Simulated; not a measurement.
Reactions of `C[SiH2][SiH2]C=N`.

Program: an electronic-structure code. Geometries: PBE0-D4/def2-TZVP. ΔE: electronic, gas phase. CCSD(T)/CBS adds triple-zeta CCSD(T) − MP2 to the extrapolated MP2 energy (def2 sets, frozen cores). This one scheme is used for every species. Functionals use def2-TZVPP. B3LYP here is the variant with VWN-RPA as its local correlation; programs differ in this. Elements past krypton have def2 core potentials. For Ge, Se, Te outer-core shells are correlated without core-valence functions, which leaves a few kJ/mol of doubt a bond. Scalar relativity is left out up to krypton. Each species was taken in one conformer, which may not be the lowest. Close contacts that the SMILES don't draw, and that count in the energies: Al···F 2.00 Å in `FC[S][AlH2]`; H···Si 1.62 Å in `C[SiH2]C1[SiH2][SiH2]1`.

```tsv
reaction	CCSD(T)/CBS(def2) (kcal/mol)
`C[SiH2][SiH2]C=N` + `FC[S][AlH2]` → `C[SiH2]C[S][AlH2]` + `N=C[SiH2]F`	-41.5
`C[SiH2][SiH2]C=N` + H₂O → `N=C[SiH2]O` + `C[SiH3]`	-22.0
`C[SiH2][SiH2]C=N` + `BC1[SiH2][SiH2]1` → `C[SiH2]C1[SiH2][SiH2]1` + `B[SiH2]C=N`	?
`C[SiH2][SiH2]C=N` + `C=C` → `C=C[SiH2]C=N` + `C[SiH3]`	1.0
`C[SiH2][SiH2]C=N` + H–F → `N=C[SiH2]F` + `C[SiH3]`	?
`C[SiH2][SiH2]C=N` + `CBS` → `CBS[SiH2]C` + `N=C[SiH3]`	-12.3
`C[SiH2][SiH2]C=N` + `N=C(N)[SeH]` → `N=C[SiH2][SeH]` + `C[SiH2]C(=N)N`	-18.7
`C[SiH2][SiH2]C=N` + `C[O][GeH3]` → `C[SiH2][O][GeH3]` + `C[SiH2]C=N`	-48.6
`C[SiH2][SiH2]C=N` + `OB(O)[TeH]` → `C[SiH2][Te]B(O)O` + `N=C[SiH3]`	?
`C[SiH2][SiH2]C=N` + `[F][GeH3]` → `C[SiH2][GeH2][F]` + `N=C[SiH3]`	-2.0
```

(1) Fill in the missing values. (Best estimate.)

Largest T1 diagnostic: 0.014, for `C[SiH2]C1[SiH2][SiH2]1`.

Answers

(1) The program gave: `C[SiH2][SiH2]C=N` + `BC1[SiH2][SiH2]1` → `C[SiH2]C1[SiH2][SiH2]1` + `B[SiH2]C=N`: +24.2 kcal/mol; `C[SiH2][SiH2]C=N` + H–F → `N=C[SiH2]F` + `C[SiH3]`: -29.8 kcal/mol; `C[SiH2][SiH2]C=N` + `OB(O)[TeH]` → `C[SiH2][Te]B(O)O` + `N=C[SiH3]`: -16.0 kcal/mol.

Wall-clock times of runs on species here (2 to 15 atoms): PBE0-D4/def2-TZVPP single point (26 runs), 0.15 to 6 s each on 2 to 4 threads, plus one NVIDIA H100 GPU for 2 of the runs; PBE0-D4/def2-TZVP vibrational analysis (19 runs), 0.8 s to 4.5 min each on 2 to 4 threads. They ran on various AMD EPYC and Arm Neoverse processors (where recorded). Some hosts and some GPUs were shared, so the times are rough. The program was a development build.
